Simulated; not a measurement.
Reactions of `FCOC(F)CF`.

Calculated with an electronic-structure code (gas phase, PBE0-D4/def2-TZVP geometries, no zero-point term in ΔE). CCSD(T)/CBS adds triple-zeta CCSD(T) − MP2 to the extrapolated MP2 energy (def2 sets, frozen cores). This one scheme is used for every species. DFT in def2-TZVPP. B3LYP here is the variant with VWN-RPA as its local correlation; programs differ in this. Open shells (•) are unrestricted, without spin–orbit coupling. For Se outer-core shells are correlated without core-valence functions, which leaves a few kJ/mol of doubt a bond. Scalar relativity is left out up to krypton. Each species was taken in one conformer, which may not be the lowest.

| reaction | PBE-D4 (kJ/mol) | B3LYP-D4 (kJ/mol) | ωB97X-V (kJ/mol) | r2SCAN-D4 (kJ/mol) | CCSD(T)/CBS(def2) (kJ/mol) |
| --- | --- | --- | --- | --- | --- |
| `FCOC(F)CF` → `F[CH]OCF`• + `[CH2]F`• | 390 | 384 | 409 | 376 | 416 |
| `FCOC(F)CF` → `CCOC(F)(F)F` | -81 | -76 | -83 | -92 | -81 |
| `FCOC(F)CF` + H–F → `FCOC(F)F` + fluoromethane | 11 | 9 | 10 | 7 | 23 |
| `FCOC(F)CF` + H₂ → `CC(F)OCF` + H–F | -110 | -109 | -108 | -109 | -122 |
| `FCOC(F)CF` → `COC(F)(F)CF` | -22 | -22 | -26 | -29 | -24 |
| `FCOC(F)CF` → `FCOC(F)F` + `[CH2]` (triplet) | 403 | 394 | 411 | 373 | 401 |
| `FCOC(F)CF` → `FCOCF` + `[CH]F` | 394 | 379 | 389 | 404 | 382 |
| `FCOC(F)CF` → `OC(F)(CF)CF` | -24 | -22 | -26 | -27 | -29 |
| `FCOC(F)CF` → `COC(F)C(F)F` | 3 | 5 | 4 | 1 | 5 |
| `FCOC(F)CF` + `OC[SeH]` → `OC[Se]CF` + `FCOCF` | 4 | 8 | 13 | 10 | 11 |

Largest T1 diagnostic: 0.018, for `[CH]F`.

Wall-clock times of runs on species here (2 to 12 atoms): PBE-D4/def2-TZVPP single point (17 runs), 0.1 to 4.8 s each on 2 to 8 threads, plus one NVIDIA H100 GPU for one of the runs; PBE0-D4/def2-TZVP vibrational analysis (16 runs), 0.15 s to 3.3 min each on 2 to 8 threads, plus one NVIDIA H100 GPU for one of the runs. They ran on various AMD EPYC, Arm Neoverse and Intel Xeon processors (where recorded). Some hosts and some GPUs were shared, and the program was a development build.
